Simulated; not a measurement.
`N[SiH2]N` + `C[SiH](O)[SbH2]` → `N[SiH2][SbH2]` + `C[SiH](N)O`  (redistribution)

Calculated with an electronic-structure code (gas phase, PBE0-D4/def2-TZVP geometries, no zero-point term in ΔE). CCSD(T)/CBS adds triple-zeta CCSD(T) − MP2 to the extrapolated MP2 energy (def2 sets, frozen cores). This one scheme is used for every species. DFT in def2-TZVPP. Elements past krypton have def2 core potentials. For Sb outer-core shells are correlated without core-valence functions, which leaves a few kJ/mol of doubt a bond. Each species was taken in one conformer, which may not be the lowest.

```
             level  ΔE (kJ/mol)
         r2SCAN-D4         -6.0
           PBE0-D4         -5.7
           ωB97X-V         -5.2
               PBE         -6.0
            r2SCAN         -6.2
     HF/def2-TZVPP         -5.4
SCS-MP2/def2-TZVPP         -3.8
    CCSD/CBS(def2)         -4.5
```

Question: What does CCSD(T)/CBS give? (Estimate.)

Answer: The calculation gave: -4.4 kJ/mol. The listed levels differ from it by -1.6, -1.3, -0.8, -1.6, -1.8, -1.0, 0.6, -0.1 kJ/mol.

Largest T1 diagnostic among the species: 0.013.

CCSD(T)/CBS has its own doubt, a few kJ/mol and more with outer-core shells, so smaller differences from it don't rank the levels.

Wall times of runs on species here (9 to 11 atoms): PBE0-D4/def2-TZVPP single point (4 runs), 2.8 to 3.7 s each on 2 to 4 threads; PBE0-D4/def2-TZVP vibrational analysis (3 runs), 53 s to 2.5 min each on 2 threads. They ran on AMD EPYC 7R13 or Arm Neoverse V1 (where recorded). Some hosts were shared, so the times are rough. The program was a development build.
